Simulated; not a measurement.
Results of a calculation; reference values are marked as such.
Minus the highest occupied eigenvalue as an estimate of the ionisation energy, No60+ to No79+. The LB94 potential has the -1/r tail that LDA and GGA lack but no energy functional. Level of theory: Dirac Kohn-Sham, LB94 model potential, spin-unpolarised, spherical densities, finite nucleus; open shells fill j = l - 1/2 first; Fermi nuclear charge, rms radius 5.9 fm (estimated from 0.836 A^(1/3) + 0.57 fm) (a radial shooting solver on a logarithmic mesh with Libxc functionals).

species      configuration   HOMO  -e(HOMO) (eV)  <r> (bohr)  IE, NIST (eV)    kind
No60+             [Kr] 4d6  4d5/2         3959.4       0.272           3962  theory
No61+             [Kr] 4d5  4d5/2         4045.4       0.271           4045  theory
No62+             [Kr] 4d4  4d3/2         4234.4       0.262           4234  theory
No63+             [Kr] 4d3  4d3/2         4324.0       0.260           4320  theory
No64+             [Kr] 4d2  4d3/2         4414.3       0.259           4413  theory
No65+             [Kr] 4d1  4d3/2         4505.2       0.258           4500  theory
No66+                 [Kr]  4p3/2         4860.9       0.271           4850  theory
No67+    [Ar] 3d10 4s2 4p5  4p3/2         4948.5       0.269           4930  theory
No68+    [Ar] 3d10 4s2 4p4  4p3/2         5036.7       0.268           5030  theory
No69+    [Ar] 3d10 4s2 4p3  4p3/2         5125.5       0.267           5110  theory
No70+    [Ar] 3d10 4s2 4p2  4p1/2         5786.3       0.238           5750  theory
No71+    [Ar] 3d10 4s2 4p1  4p1/2         5886.2       0.237           5850  theory
No72+        [Ar] 3d10 4s2  4s1/2         6155.8       0.243           6110  theory
No73+        [Ar] 3d10 4s1  4s1/2         6255.1       0.242           6210  theory
No74+            [Ar] 3d10  3d5/2         9649.3       0.120           9680  theory
No75+             [Ar] 3d9  3d5/2         9844.3       0.119           9860  theory
No76+             [Ar] 3d8  3d5/2        10040.7       0.118          10060  theory
No77+             [Ar] 3d7  3d5/2        10238.7       0.118          10270  theory
No78+             [Ar] 3d6  3d5/2        10438.1       0.117          10470  theory
No79+             [Ar] 3d5  3d5/2        10638.9       0.116          10660  theory

Reference values: NIST Atomic Spectra Database (exp. = measured, semi-emp. = semi-empirical, theory = theoretical value adopted there). Spin polarisation and multiplet splitting are left out.

Beside tabulated values, note that spin-unpolarised runs miss the spin-polarisation part of the exchange energy of open shells.

Cost: 20 timed runs behind this took 0.07 to 0.12 s of wall time each (median 0.095 s), on one thread (processor not recorded).
